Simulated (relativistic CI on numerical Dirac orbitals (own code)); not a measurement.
Calculated at this level of theory: Dirac-Coulomb-Breit CI, separate exchange-only KLI orbitals for each configuration, model QED (radiative potential, 1s self-energy scaled to tabulated hydrogen-like ionisation energies), unscaled Slater integrals (own radial code, finite nucleus).

The strongest absorption lines from the ground level of an ion, among the configurations computed and to levels below about 27400 eV (vacuum wavelength in Å, gf): 0.5776 (0.64), 0.5945 (1.2), 0.5947 (1.3), 0.5948 (0.6), 0.6243 (0.57), 0.7588 (1.5), 0.7615 (2.1), 0.7615 (2.7).

(1) Which ion is it?
A. Cm⁸⁷⁺
B. Lr⁹⁴⁺
C. Cm⁸⁵⁺
D. Ds¹⁰¹⁺

Answers

(1) A. Cm⁸⁷⁺ has 9 electrons and the ground level 2s²2p⁵ ²P°3/2; the strongest line goes to 2s²2p⁴3d ²D5/2. The pattern of lines fixes the number of electrons, and along that sequence the line energies rise steadily with the charge (about as its square where n changes within one kind of shell, about linearly where n is kept but much faster in heavy ions where fine structure, which grows about as Z⁴, sets the gap, and irregularly where shells cross), which fixes Z. Configurations outside the model, such as inner-shell arrays, can give stronger lines. At this charge energies of transitions that change n are usually good to better than 1 %, and those within a shell (Δn = 0) to a few per cent.

LS names give the leading component of a level, which can be under half, so a name can repeat, a term be missing and a line seem to break the LS rules.

Cost: the run behind this took 1.2 s on one thread (processor not recorded).
